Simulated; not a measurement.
Reactions of C$_{2}$H$_{9}$GeN, SMILES `CN[CH2][GeH3]`.

Computed with an electronic-structure code on PBE0-D4/def2-TZVP structures; ΔE is electronic, products minus reactants. CBS: MP2 limit from def2 TZ/QZ plus the TZ coupled-cluster correction, frozen cores. This one scheme is used for every species, atoms too. Functionals use def2-TZVPP. B3LYP here is the variant with VWN-RPA as its local correlation; programs differ in this. Open shells (•) are unrestricted, without spin–orbit coupling. Spin–orbit coupling would lower the free atoms: a little for C; clearly for Ge. For Ge outer-core shells are correlated without core-valence functions, so the limit isn't a true one: a few kJ/mol of doubt a bond, and 10 to 20 or more in all where bonds break to atoms. Scalar relativity is left out up to krypton. One conformer a species, not always the lowest.

| reaction | CCSD(T)/CBS(def2) (kJ/mol) |
| --- | --- |
| `CN[CH2][GeH3]` + `BC(=C)O` → `BC(=C)[O][GeH3]` + `CNC` | -37 |
| `CN[CH2][GeH3]` → 2 C• + Ge• + 9 H• + N• | 4393 |
| `CN[CH2][GeH3]` + `OCBCl` → `ClBC[O][GeH3]` + `CNC` | -32 |
| `CN[CH2][GeH3]` → `[GeH2]` + `CNC` | 150 |
| `CN[CH2][GeH3]` + NH₃ → `N[CH2][GeH3]` + CH₃NH₂ | 19 |
| `CN[CH2][GeH3]` + `NC=O` → `O=C[NH][GeH3]` + `CNC` | -36 |
| `CN[CH2][GeH3]` + `[OH][GeH]([OH])[OH]` → `C[O][GeH]([OH])[OH]` + `N[CH2][GeH3]` | ? |
| `CN[CH2][GeH3]` → `[CH3][GeH2][CH2]N` | -56 |
| `CN[CH2][GeH3]` + H₂ → `CNC` + GeH₄ | ? |
| `CN[CH2][GeH3]` + H–F → `CNCF` + GeH₄ | ? |

**Question.** Fill in the missing values. (Estimate.)

**Answer.** The calculation gave: `CN[CH2][GeH3]` + `[OH][GeH]([OH])[OH]` → `C[O][GeH]([OH])[OH]` + `N[CH2][GeH3]`: +32.5 kJ/mol; `CN[CH2][GeH3]` + H₂ → `CNC` + GeH₄: -38.6 kJ/mol; `CN[CH2][GeH3]` + H–F → `CNCF` + GeH₄: +28.3 kJ/mol.

Largest T1 diagnostic: 0.016, for `NC=O`.

Wall-clock times of runs on species here (2 to 13 atoms): PBE0-D4/def2-TZVPP single point (19 runs), 0.05 to 15 s each; PBE0-D4/def2-TZVP relaxation (19 runs), 0.15 to 92 s each; PBE0-D4/def2-TZVP vibrational analysis (15 runs), 0.15 s to 6.5 min each; CCSD(T)/def2-TZVPP single point (19 runs), 0.1 s to 6.3 min each. They ran on 2 to 4 threads of various AMD EPYC, Arm Neoverse and Intel Xeon processors (where recorded). Some hosts were shared with other jobs. The program was a development build.
